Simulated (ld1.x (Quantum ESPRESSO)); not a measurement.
## Configuration tests for Hf (Z = 72) (RRKJ)

```
Element                 : Hf
Generator               : ld1.x (Quantum ESPRESSO) 7.5
Type                    : norm-conserving RRKJ (Kleinman–Bylander form)
Functional              : LDA (PZ)
Relativity              : fully relativistic
Frozen core             : [Kr] 4d10 4f14
Valence charge          : 12
Reference configuration : 5s2 5p6 5d1 6s0 6p0 (charge +3)
Partial waves           : 5p (bound): rc 1.85 bohr; 5d (bound): rc 2.45 bohr; 5s (bound): rc 1.20 bohr
Local potential         : the s channel
Core correction         : none
```

Open shells are filled in proportion to 2j + 1 (rel_dist='average').

Energies are relative to the spin-unpolarised reference configuration 5s2 5p6 5d1 6s0 6p0; without spin polarisation the order of configurations can differ from experiment. The frozen-core shift is the all-electron ΔE with the core orbitals held at their reference shape minus the fully relaxed ΔE.

```json
{"valence configuration": "5s2 5p6 5d2 6s2 6p0", "charge": "0", "ΔE all-electron (eV)": "-44.795", "error AE − PS (meV)": "+164", "frozen-core shift (meV)": "+59"}
{"valence configuration": "5s2 5p6 5d2 6s1 6p0", "charge": "+1", "ΔE all-electron (eV)": "-36.595", "error AE − PS (meV)": "+97", "frozen-core shift (meV)": "+51"}
{"valence configuration": "5s2 5p6 5d2 6s0 6p0", "charge": "+2", "ΔE all-electron (eV)": "-22.093", "error AE − PS (meV)": "+3.1", "frozen-core shift (meV)": "+34"}
{"valence configuration": "5s2 5p6 5d0 6s0 6p0", "charge": "+4", "ΔE all-electron (eV)": "33.117", "error AE − PS (meV)": "+9.9", "frozen-core shift (meV)": "+65"}
{"valence configuration": "5s2 5p6 5d2.5 6s1.5 6p0", "charge": "0", "ΔE all-electron (eV)": "-43.550", "error AE − PS (meV)": "+119", "frozen-core shift (meV)": "+73"}
{"valence configuration": "5s2 5p6 5d3 6s0 6p0", "charge": "+1", "ΔE all-electron (eV)": "-34.565", "error AE − PS (meV)": "+8.9", "frozen-core shift (meV)": "+87"}
{"valence configuration": "5s2 5p6 5d2 6s0 6p1", "charge": "+1", "ΔE all-electron (eV)": "-31.842", "error AE − PS (meV)": "+6.6", "frozen-core shift (meV)": "+42"}
```

Levels in the configuration 5s2 5p6 5d2.5 6s1.5 6p0:

| level | all-electron (eV) | pseudo (eV) |
| --- | --- | --- |
| 5s j=1/2 | -66.258 | -65.975 |
| 5p j=1/2 | -40.615 | -40.376 |
| 5p j=3/2 | -32.802 | -32.609 |
| 5d j=3/2 | -2.742 | -2.716 |
| 5d j=5/2 | -2.314 | -2.292 |
| 6s j=1/2 | -5.071 | -5.131 |

Note: ghost state, extra bound levels that the all-electron valence spectrum of the same l lacks: p1/2 at -81.5 eV. A true bound ghost makes a file unfit for plane-wave use.

Timing: the calculation behind this took 4.3 s on one thread (processor not recorded).
